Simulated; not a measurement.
Reactions of `OC([SiH3])[TeH]`.

Isolated molecules relaxed with PBE0-D4/def2-TZVP; ΔE leaves out vibrations. CBS: MP2 limit from def2 TZ/QZ plus the TZ coupled-cluster correction, frozen cores. This one scheme is used for every species. Functionals use def2-TZVPP. B3LYP here is the variant with VWN-RPA as its local correlation; programs differ in this. Elements past krypton have def2 core potentials. For Te outer-core shells are correlated without core-valence functions, which leaves a few kJ/mol of doubt a bond. One conformer a species, not always the lowest.

```json
{"reaction": "`OC([SiH3])[TeH]` + `[NH2][AlH2]` → `[AlH2][NH][SiH3]` + `OC[TeH]`", "B3LYP-D4 (kJ/mol)": "-63", "ωB97M-V (kJ/mol)": "-62", "MP2/CBS(def2) (kJ/mol)": "-61", "PBE0-D4 (kJ/mol)": "-60"}
{"reaction": "`OC([SiH3])[TeH]` + H₂S → `OC([SiH3])S` + H₂Te", "B3LYP-D4 (kJ/mol)": "23", "ωB97M-V (kJ/mol)": "18", "MP2/CBS(def2) (kJ/mol)": "32", "PBE0-D4 (kJ/mol)": "20"}
{"reaction": "`OC([SiH3])[TeH]` + `C#CO[SiH3]` → `C#C[TeH]` + `OC([SiH3])O[SiH3]`", "B3LYP-D4 (kJ/mol)": "-30", "ωB97M-V (kJ/mol)": "-37", "MP2/CBS(def2) (kJ/mol)": "-32", "PBE0-D4 (kJ/mol)": "-26"}
{"reaction": "`OC([SiH3])[TeH]` + `[OH][Al]([OH])[O][SiH3]` → `[OH][Al]([O][SiH3])[O][SiH3]` + `OC[TeH]`", "B3LYP-D4 (kJ/mol)": "-121", "ωB97M-V (kJ/mol)": "-117", "MP2/CBS(def2) (kJ/mol)": "-115", "PBE0-D4 (kJ/mol)": "-111"}
{"reaction": "`OC([SiH3])[TeH]` + `NC(O)=S` → `OC(=S)N[SiH3]` + `OC[TeH]`", "B3LYP-D4 (kJ/mol)": "-64", "ωB97M-V (kJ/mol)": "-64", "MP2/CBS(def2) (kJ/mol)": "-66", "PBE0-D4 (kJ/mol)": "-61"}
{"reaction": "`OC([SiH3])[TeH]` + `NC(O)(F)F` → `OC(F)(F)N[SiH3]` + `OC[TeH]`", "B3LYP-D4 (kJ/mol)": "-60", "ωB97M-V (kJ/mol)": "-59", "MP2/CBS(def2) (kJ/mol)": "-57", "PBE0-D4 (kJ/mol)": "-54"}
{"reaction": "`OC([SiH3])[TeH]` + `C=CCO[SiH3]` → `C=CC[TeH]` + `OC([SiH3])O[SiH3]`", "B3LYP-D4 (kJ/mol)": "-25", "ωB97M-V (kJ/mol)": "-26", "MP2/CBS(def2) (kJ/mol)": "-23", "PBE0-D4 (kJ/mol)": "-25"}
{"reaction": "`OC([SiH3])[TeH]` + `[SiH3]NCS` → `SC[TeH]` + `OC([SiH3])N[SiH3]`", "B3LYP-D4 (kJ/mol)": "-9", "ωB97M-V (kJ/mol)": "-13", "MP2/CBS(def2) (kJ/mol)": "-11", "PBE0-D4 (kJ/mol)": "-10"}
{"reaction": "`OC([SiH3])[TeH]` + `NCN` → `NCN[SiH3]` + `OC[TeH]`", "B3LYP-D4 (kJ/mol)": "-58", "ωB97M-V (kJ/mol)": "-56", "MP2/CBS(def2) (kJ/mol)": "-54", "PBE0-D4 (kJ/mol)": "-53"}
{"reaction": "`OC([SiH3])[TeH]` + `C=CS` → `C=CS[SiH3]` + `OC[TeH]`", "B3LYP-D4 (kJ/mol)": "-65", "ωB97M-V (kJ/mol)": "-64", "MP2/CBS(def2) (kJ/mol)": "-66", "PBE0-D4 (kJ/mol)": "-68"}
```

Problem. Give the CCSD(T)/CBS values in the same order. (Best estimate.)

Solution. Computed: -61, 28, -36, -116, -65, -56, -23, -11, -54, -64 kJ/mol.

Largest T1 diagnostic: 0.016, for `NC(O)=S`.

Wall-clock times of runs on species here (3 to 14 atoms): PBE0-D4/def2-TZVPP single point (25 runs), 0.25 to 4.7 s each on 2 to 8 threads; B3LYP-D4/def2-TZVPP single point (25 runs), 0.25 to 8 s each on 2 to 8 threads; B97M-V/def2-TZVPP single point (17 runs), 0.55 to 14 s each on 2 to 8 threads; PBE0-D4/def2-TZVP relaxation (25 runs), 0.6 s to 2.4 min each on 2 to 8 threads, plus one NVIDIA H100 GPU for one of the runs; CCSD(T)/def2-TZVPP single point (25 runs), 0.3 s to 16 min each on 2 to 8 threads, plus one NVIDIA H100 GPU for one of the runs; PBE0-D4/def2-TZVP vibrational analysis (17 runs), 1.5 s to 3.6 min each on 2 to 8 threads. They ran on various AMD EPYC, Arm Neoverse and Intel Xeon processors (where recorded). Some hosts and some GPUs were shared, so the times are rough. The program was a development build.
